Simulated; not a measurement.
Reactions of C₃H₆ClFSi, SMILES `CC(Cl)=C(F)[SiH3]`.

Computed with an electronic-structure code on PBE0-D4/def2-TZVP structures; ΔE is electronic, products minus reactants. CBS: MP2 limit from def2 TZ/QZ plus the TZ coupled-cluster correction, frozen cores. This one scheme is used for every species. Double bonds are as drawn, so ΔE can hold a change between cis and trans. DFT in def2-TZVPP. B3LYP here is the variant with VWN-RPA as its local correlation; programs differ in this. def2 core potentials past Kr. For Ge, Se, Sn outer-core shells are correlated without core-valence functions, which leaves a few kJ/mol of doubt a bond. Scalar relativity is left out up to krypton. One conformer a species, not always the lowest.

```
                                                                                  reaction  B3LYP-D4 (kJ/mol)  CCSD(T)/CBS(def2) (kJ/mol)
         `C/C(Cl)=C(\F)[SiH3]` + `C[Si](C)(O)Cl` → `C[Si](O)([SiH3])Cl` + `C/C(F)=C(/C)Cl`                 29                          32
                     `C/C(Cl)=C(\F)[SiH3]` + `C/C=N/C` → `C/C=N\[SiH3]` + `C/C(F)=C(/C)Cl`                -71                         -71
            `C/C(Cl)=C(\F)[SiH3]` + `[CH3][Ge][OH]` → `[CH3][Ge][O][SiH3]` + `C/C(Cl)=C/F`               -101                        -101
`C/C(Cl)=C(\F)[SiH3]` + `[NH2][SnH]([OH])[F]` → `[NH2][SnH]([F])[O][SiH3]` + `C/C(Cl)=C/F`               -104                        -106
                       `C/C(Cl)=C(\F)[SiH3]` + `CCB(O)O` → `CCB(O)O[SiH3]` + `C/C(Cl)=C/F`                -92                         -90
         `C/C(Cl)=C(\F)[SiH3]` + `O[SiH](F)[SeH]` → `F[SiH]([SeH])O[SiH3]` + `C/C(Cl)=C/F`               -104                        -104
       `C/C(Cl)=C(\F)[SiH3]` + `B[SiH](O)[SiH3]` → `B[SiH]([SiH3])O[SiH3]` + `C/C(Cl)=C/F`               -109                        -107
           `C/C(Cl)=C(\F)[SiH3]` + `C[O][Sn][S]C` → `C[S][Sn][O][SiH3]` + `C/C(F)=C(/C)Cl`               -196                        -202
```

Largest T1 diagnostic: 0.016, for `C[O][Sn][S]C`.

Wall-clock times of runs on species here (7 to 15 atoms): PBE0-D4/def2-TZVPP single point (19 runs), 2 to 22 s each on 2 to 4 threads, plus one NVIDIA H100 GPU for 3 of the runs; PBE0-D4/def2-TZVP vibrational analysis (11 runs), 67 s to 7.9 min each on 2 to 4 threads. They ran on various AMD EPYC, Arm Neoverse and Intel Xeon processors (where recorded). Some hosts and some GPUs were shared, and the program was a development build.
